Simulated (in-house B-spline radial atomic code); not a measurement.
## The radon ion Rn⁺: [Kr] 4d10 4f14 5s2 (5p1/2)1 (5p3/2)4 5d10 6s2 6p6 (with a hole in an inner shell)

Level of theory: Dirac-Kohn-Sham B3LYP, spherical fractional occupations, Fermi nucleus of rms radius 5.6915 fm; calculated with an all-electron radial atomic-structure program (B-spline basis).

Z_r = [3n² - l(l+1)]/(2<r>); Z_e = n√(-2ε); the last column is Slater's effective charge. Values are occupation-weighted means over j. An effective charge above Z reflects the relativistic contraction of the inner shells.

| shell | electrons | ε (eV) | <r> (bohr) | Z_r | Z_e | Slater |
| --- | --- | --- | --- | --- | --- | --- |
| 1s | 2 | -98523 | 0.01505 | 99.69 | 85.10 | 85.70 |
| 2s | 2 | -17977 | 0.06253 | 95.96 | 72.70 | 81.85 |
| 2p | 6 | -15465 | 0.05732 | 87.24 | 67.43 | 81.85 |
| 3s | 2 | -4439.1 | 0.1625 | 83.06 | 54.19 | 74.75 |
| 3p | 6 | -3714.4 | 0.1646 | 75.94 | 49.57 | 74.75 |
| 3d | 10 | -2924.7 | 0.1506 | 69.73 | 43.98 | 64.85 |
| 4s | 2 | -1081.7 | 0.3564 | 67.33 | 35.67 | 58.25 |
| 4p | 6 | -840.16 | 0.3795 | 60.60 | 31.43 | 58.25 |
| 4d | 10 | -548.1 | 0.3985 | 52.70 | 25.39 | 46.85 |
| 4f | 14 | -242.09 | 0.4067 | 44.26 | 16.87 | 35.45 |
| 5s | 2 | -224.05 | 0.7666 | 48.92 | 20.29 | 28.70 |
| 5p | 5 | -146.56 | 0.8713 | 41.89 | 16.41 | 28.70 |
| 5d | 10 | -63.784 | 1.054 | 32.73 | 10.83 | 15.85 |
| 6s | 2 | -34.781 | 1.797 | 30.05 | 9.59 | 9.10 |
| 6p | 6 | -18.612 | 2.256 | 23.50 | 7.02 | 9.10 |

The least bound orbital is 6p3/2 at -17.1 eV, and it is also the most diffuse (<r> = 2.346 bohr). The part-filled 5p shell lies below the filled 6p shell in orbital energy.

For the 1s electron the small component carries 10.9 % of the norm, the zero-frequency Breit interaction raises the level by 404.2 eV, self-energy by 268 eV, and vacuum polarisation lowers it by 60.77 eV.

Caution: exact exchange at fractional occupations of open shells leaves self-interaction of up to several eV.

Run time: the run behind this took 1.8 s (wall time) on one thread (processor not recorded).
